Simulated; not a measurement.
Pm2+, 59 electrons, occupied as [Xe] 4f5 (the NIST ground configuration).

All-electron calculation, Dirac Kohn-Sham, LDA (Slater exchange, Perdew-Wang correlation), spin-unpolarised, spherical densities, finite nucleus; open shells fill j = l - 1/2 first; Fermi nuclear charge, rms radius 4.962 fm. Program: a radial shooting solver on a logarithmic mesh with Libxc functionals.

Energy parts (eV):
part                      energy
total                 -272627.93
kinetic                294692.65
electron-nucleus      -666449.95
Hartree                105177.45
exchange-correlation    -6048.09

Orbitals (lengths in bohr, moments of r in powers of bohr):
| orbital | occ. | eigenvalue (eV) | <r^2> | <1/r> | small-component weight |
|---|---|---|---|---|---|
| 1s1/2 | 2 | -44943.15 | 0.0007328 | 67.36 | 5.12e-02 |
| 2s1/2 | 2 | -7315.825 | 0.01152 | 15.98 | 1.12e-02 |
| 2p1/2 | 2 | -6932.059 | 0.008396 | 15.97 | 1.13e-02 |
| 2p3/2 | 4 | -6372.514 | 0.009643 | 14.29 | 1.05e-02 |
| 3s1/2 | 2 | -1604.667 | 0.07765 | 5.795 | 3.50e-03 |
| 3p1/2 | 2 | -1439.645 | 0.07267 | 5.714 | 3.44e-03 |
| 3p3/2 | 4 | -1327.188 | 0.07998 | 5.292 | 3.23e-03 |
| 3d3/2 | 4 | -1039.109 | 0.06455 | 5.167 | 3.12e-03 |
| 3d5/2 | 6 | -1014.710 | 0.06660 | 5.061 | 3.06e-03 |
| 4s1/2 | 2 | -328.8753 | 0.3977 | 2.416 | 1.10e-03 |
| 4p1/2 | 2 | -266.1002 | 0.4215 | 2.311 | 1.03e-03 |
| 4p3/2 | 4 | -241.4192 | 0.4624 | 2.168 | 9.55e-04 |
| 4d3/2 | 4 | -137.9600 | 0.5424 | 1.947 | 7.98e-04 |
| 4d5/2 | 6 | -133.5780 | 0.5588 | 1.912 | 7.78e-04 |
| 4f5/2 | 5 | -15.5710 | 1.430 | 1.319 | 4.07e-04 |
| 4f7/2 | 0 | -15.0967 | 1.481 | 1.303 | 3.99e-04 |
| 5s1/2 | 2 | -55.1268 | 2.328 | 0.9260 | 2.33e-04 |
| 5p1/2 | 2 | -38.2386 | 2.972 | 0.8136 | 1.83e-04 |
| 5p3/2 | 4 | -34.8854 | 3.313 | 0.7634 | 1.65e-04 |
| 5d3/2 | 0 | -13.8893 | 7.404 | 0.5064 | 7.35e-05 |
| 5d5/2 | 0 | -13.6170 | 7.652 | 0.4970 | 7.10e-05 |
| 5f5/2 | 0 | -3.8971 | 59.25 | 0.1719 | 1.10e-05 |
| 5f7/2 | 0 | -3.8898 | 59.62 | 0.1719 | 1.12e-05 |
| 6s1/2 | 0 | -13.5815 | 14.19 | 0.3584 | 4.37e-05 |
| 6p1/2 | 0 | -9.9278 | 20.08 | 0.3022 | 3.25e-05 |
| 6p3/2 | 0 | -9.4304 | 21.90 | 0.2891 | 3.04e-05 |

The highest occupied level is 4f5/2 at -15.571 eV. Summed over all electrons, <r^2> = 41.37 bohr^2, which gives a Langevin (diamagnetic) susceptibility term of -32.8 x 10^-6 cm^3/mol. The electron density at the nucleus is 4.907e+05 e/bohr^3. For comparison, the ionisation energy in NIST's Atomic Spectra Database is 22.4 eV (semi-empirical). In exact Kohn-Sham theory the highest level is minus the ionisation energy, but local and semilocal functionals leave it too shallow, through self-interaction and a potential that decays too fast; potentials with the right tail come closer.

Beside tabulated values, note that spin-unpolarised runs miss the spin-polarisation part of the exchange energy of open shells.

Run time: the calculation behind this took 0.15 s on one thread (processor not recorded).
